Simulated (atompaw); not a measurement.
Varying the PAW (atompaw) potential for berkelium (Bk)

Base potential:

| Quantity | Value |
| --- | --- |
| Element | Bk |
| Generator | atompaw 4.2.0.5 |
| Type | PAW |
| Functional | PBEsol |
| Relativity | scalar-relativistic |
| Frozen core | [Xe] 4f14 5d10 |
| Valence charge | 19 |
| Reference configuration | 5f9 6s2 6p6 6d0 7s1.75 7p0.25 |
| Partial waves | 6s (bound): rc 2.25 bohr; 7s (bound): rc 2.50 bohr; 6p (bound): rc 2.95 bohr; 7p (bound): rc 2.50 bohr; 6d (bound, empty): rc 3.00 bohr; 6d channel at 0.25 Ry: rc 3.00 bohr; 5f (bound): rc 1.70 bohr; 5f channel at 1 Ry: rc 1.70 bohr |
| Local potential | ultrasoft scheme with l = 4 at -0.5 Ry, radius 2.85 bohr |
| Core correction | smooth core density matched at 2.55 bohr |
| Augmentation charge | sinc compensation charge, radius 2.35 bohr; PAW radius 3.00 bohr; waves and projectors: custom polynom vanderbiltortho |

Cutoffs, loose and tight: the cutoffs (Ry, on a coarse ladder) from which the occupation-weighted sum of valence levels, in a spherical-Bessel basis at the reference potential, stays within 10 and 1 mRy of its value at 400 Ry. They see the waves, projectors and local potential, not the compensation charge or the core. A dash means not determined.

```csv
change,outcome,"cutoff, loose","cutoff, tight",bound ghosts
base,generated,70 Ry,110 Ry,none
"all radii scaled by about 0.78 (s 1.76, p 2.30, d 2.34, f 1.32 bohr); local potential ultrasoft scheme with l = 4 at -0.5 Ry, radius 2.22 bohr; augmentation sinc compensation charge, radius 1.82 bohr; PAW radius 2.34 bohr; waves and projectors: custom polynom vanderbiltortho; core correction smooth core density matched at 1.98 bohr",generated,110 Ry,180 Ry,none
"all radii scaled by about 0.88 (s 1.98, p 2.58, d 2.64, f 1.50 bohr); local potential ultrasoft scheme with l = 4 at -0.5 Ry, radius 2.50 bohr; augmentation sinc compensation charge, radius 2.06 bohr; PAW radius 2.64 bohr; waves and projectors: custom polynom vanderbiltortho; core correction smooth core density matched at 2.24 bohr",failed: atompaw: The overlap operator has at least one negative eigenvalue!,–,–,–
"all radii scaled by about 0.94 (s 2.12, p 2.78, d 2.82, f 1.60 bohr); local potential ultrasoft scheme with l = 4 at -0.5 Ry, radius 2.68 bohr; augmentation sinc compensation charge, radius 2.22 bohr; PAW radius 2.82 bohr; waves and projectors: custom polynom vanderbiltortho; core correction smooth core density matched at 2.40 bohr",failed: atompaw: The overlap operator has at least one negative eigenvalue!,–,–,–
"all radii scaled by about 1.04 (s 2.34, p 3.08, d 3.12, f 1.78 bohr); local potential ultrasoft scheme with l = 4 at -0.5 Ry, radius 2.98 bohr; augmentation sinc compensation charge, radius 2.44 bohr; PAW radius 3.12 bohr; waves and projectors: custom polynom vanderbiltortho; core correction smooth core density matched at 2.66 bohr",generated,60 Ry,100 Ry,none
"all radii scaled by about 1.15 (s 2.60, p 3.40, d 3.46, f 1.96 bohr); local potential ultrasoft scheme with l = 4 at -0.5 Ry, radius 3.30 bohr; augmentation sinc compensation charge, radius 2.72 bohr; PAW radius 3.46 bohr; waves and projectors: custom polynom vanderbiltortho; core correction smooth core density matched at 2.94 bohr",generated,50 Ry,80 Ry,none
```

Q: What comes out with this change to the base: all radii scaled by about 1.24 (s 2.80, p 3.66, d 3.72, f 2.12 bohr); local potential ultrasoft scheme with l = 4 at -0.5 Ry, radius 3.54 bohr; augmentation sinc compensation charge, radius 2.92 bohr; PAW radius 3.72 bohr; waves and projectors: custom polynom vanderbiltortho; core correction smooth core density matched at 3.16 bohr?

A: outcome: generated; cutoff, loose: 40 Ry; cutoff, tight: 70 Ry; bound ghosts: none.

Reading the sweep of the scale of all radii (base = 1) (base included, trends over the rows without a ghost): The loose cutoff falls from 110 Ry at 0.78 to 40 Ry at 1.24. A larger radius leaves more room for a smooth pseudo-wave, so fewer plane waves are needed; a smaller one forces it to follow the all-electron wave where it bends sharply. The generation fails at 0.88, 0.94.

Run times: 7 timed runs behind this (2 unconverged or failed) lasted 27 to 30 s of wall time each (median 28 s), on one thread (processor not recorded).
